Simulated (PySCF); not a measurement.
19F chemical shifts

No solvent model, non-relativistic Hamiltonian, one averaged value for each set of equivalent atoms, one computed conformer. NMR shieldings at PBE0/pcSseg-1/GIAO; geometry from GFN2-xTB; PySCF 2.14.

Shieldings were converted by a linear fit to measured shifts: 19F: δ = 146.13 − 0.903σ +14.6 on sp3 carbon (rms 6.0 ppm, 223 shifts, 7.0 ppm with the 5 outliers that the fit left out vs CFCl3, solution or neat liquid). Occasional misses reach two or three times the rms, and more in compound classes unlike the fitted ones.

Question: Give the 19F shifts of `FC(F)(F)/C=P\N([SiH3])[SiH3]`, `NC(=O)[C@@H](C(F)F)[C@@H](F)C(Cl)Cl`, `C[C@H](S)C[SiH2][SiH2]CF`, `FC(F)=C(F)c1cc2occc2s1`.

Answer: 
| compound | environment | δ (ppm) |
| --- | --- | --- |
| FC(F)(F)/C=P\N([SiH3])[SiH3] | fluorine of a CF3 group (×3) | -51.0 |
| [NH2:1][C:2](=[O:3])[C@@H:4]([CH:5]([F:6])[F:7])[C@@H:8]([F:9])[CH:10]([Cl:11])[Cl:12] | F6: fluorine of a CF2 group | -117.3 |
| [NH2:1][C:2](=[O:3])[C@@H:4]([CH:5]([F:6])[F:7])[C@@H:8]([F:9])[CH:10]([Cl:11])[Cl:12] | F7: fluorine of a CF2 group | -127.8 |
| [NH2:1][C:2](=[O:3])[C@@H:4]([CH:5]([F:6])[F:7])[C@@H:8]([F:9])[CH:10]([Cl:11])[Cl:12] | F9: fluorine on an sp3 carbon | -197.5 |
| C[C@H](S)C[SiH2][SiH2]CF | fluorine on an sp3 carbon | -261.5 |
| [F:1][C:2]([F:3])=[C:4]([F:5])[c:6]1[cH:7][c:8]2[o:9][cH:10][cH:11][c:12]2[s:13]1 | F3: vinylic fluorine | -100.8 |
| [F:1][C:2]([F:3])=[C:4]([F:5])[c:6]1[cH:7][c:8]2[o:9][cH:10][cH:11][c:12]2[s:13]1 | F1: vinylic fluorine | -113.0 |
| [F:1][C:2]([F:3])=[C:4]([F:5])[c:6]1[cH:7][c:8]2[o:9][cH:10][cH:11][c:12]2[s:13]1 | F5: vinylic fluorine | -182.0 |

Time and hardware: 4 timed runs behind this (PBE0/pcSseg-1 NMR shielding; inputs of 16 to 21 atoms) took 48 s to 2.8 min of wall time each, on one thread of various Intel Xeon processors (where recorded). Some hosts were shared, so the times are rough.
